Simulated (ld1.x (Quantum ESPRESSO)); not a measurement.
## As (Z = 33) ultrasoft: all-electron and pseudo phase curves

* Element: arsenic (As)
* Generator: ld1.x (Quantum ESPRESSO) 7.5
* Type: ultrasoft
* Functional: PBE
* Relativity: fully relativistic
* Frozen core: [Ne]
* Valence charge: 23
* Reference configuration: 3s2 3p6 3d10 4s2 4p2 (charge +1)
* Partial waves: 3s (bound): rcut 0.95, rcutus 1.05 bohr; 4s (bound): rcut 0.95, rcutus 1.05 bohr; 3p (bound): rcut 0.90, rcutus 0.95 bohr; 4p (bound): rcut 0.90, rcutus 0.95 bohr; 3d (bound): rcut 0.75, rcutus 0.85 bohr; 3d channel at -2.65 Ry: rcut 0.75, rcutus 0.85 bohr
* Local potential: all-electron potential smoothed inside 1.05 bohr (lloc = -2)
* Core correction: Bessel-smoothed model core inside 0.55 bohr
* Augmentation charge: PSQ, inside the norm-conserving radii

Open shells are filled in proportion to 2j + 1 (rel_dist='average').

The phase is arctan(r·u′/u) with u = r·R(r), unwrapped; energies in Ry, scanned from -17 to 5 Ry. A pole is an energy at which the radial function vanishes at the test radius. The pseudo phase is shifted by a multiple of π to meet the all-electron one at the reference energy, and phase errors are pseudo minus all-electron; the curves can meet again beyond the range given. Levels narrower than the energy grid can be missing from the lists of poles.

| channel | radius (bohr) | reference energy (Ry) | poles, all-electron | poles, pseudo | unbroken range about the reference energy with phases within 0.05 rad | phase error 1 Ry above the reference energy (rad) |
| --- | --- | --- | --- | --- | --- | --- |
| s | 1.14 | -1.72 | -13.75 | -13.75 | the whole range | -0.000 |
| p1/2 | 1.14 | -1.00 | -9.66 | -9.66 | the whole range | -0.000 |
| p3/2 | 1.14 | -0.97 | -9.20 | -9.20 | the whole range | -0.000 |
| d3/2 | 1.14 | -3.74 | -2.20 | -2.20 | the whole range | -0.000 |
| d5/2 | 1.14 | -3.68 | -2.12 | -2.12 | the whole range | -0.000 |

A Bessel basis up to 400 Ry misses an occupied level by 0.03 Ry, so cutoffs and ghosts were not judged.

Phases in the d5/2 channel:

| E (Ry) | all-electron | pseudo |
| --- | --- | --- |
| -17.00 | 1.345 | 1.345 |
| -16.52 | 1.341 | 1.341 |
| -16.04 | 1.337 | 1.337 |
| -15.56 | 1.332 | 1.332 |
| -15.08 | 1.327 | 1.327 |
| -14.60 | 1.322 | 1.322 |
| -14.12 | 1.317 | 1.317 |
| -13.64 | 1.311 | 1.311 |
| -13.16 | 1.305 | 1.305 |
| -12.68 | 1.298 | 1.298 |
| -12.20 | 1.290 | 1.291 |
| -11.72 | 1.282 | 1.282 |
| -11.24 | 1.273 | 1.273 |
| -10.76 | 1.263 | 1.263 |
| -10.28 | 1.252 | 1.252 |
| -9.80 | 1.239 | 1.239 |
| -9.32 | 1.224 | 1.224 |
| -8.84 | 1.206 | 1.206 |
| -8.36 | 1.185 | 1.185 |
| -7.88 | 1.159 | 1.159 |
| -7.40 | 1.125 | 1.125 |
| -6.92 | 1.082 | 1.082 |
| -6.44 | 1.021 | 1.021 |
| -5.96 | 0.931 | 0.931 |
| -5.48 | 0.782 | 0.782 |
| -5.00 | 0.505 | 0.505 |
| -4.52 | -0.032 | -0.032 |
| -4.04 | -0.714 | -0.714 |
| -3.56 | -1.144 | -1.144 |
| -3.08 | -1.364 | -1.364 |
| -2.60 | -1.490 | -1.490 |
| -2.12 | -1.570 | -1.570 |
| -1.64 | -1.628 | -1.628 |
| -1.16 | -1.672 | -1.672 |
| -0.68 | -1.709 | -1.709 |
| -0.20 | -1.740 | -1.740 |
| 0.28 | -1.768 | -1.768 |
| 0.76 | -1.795 | -1.795 |
| 1.24 | -1.821 | -1.820 |
| 1.72 | -1.846 | -1.846 |
| 2.20 | -1.873 | -1.872 |
| 2.68 | -1.900 | -1.900 |
| 3.16 | -1.930 | -1.929 |
| 3.64 | -1.962 | -1.961 |
| 4.12 | -1.998 | -1.997 |
| 4.60 | -2.038 | -2.037 |

Run time: the calculation behind this needed 2.4 s on one thread (processor not recorded).
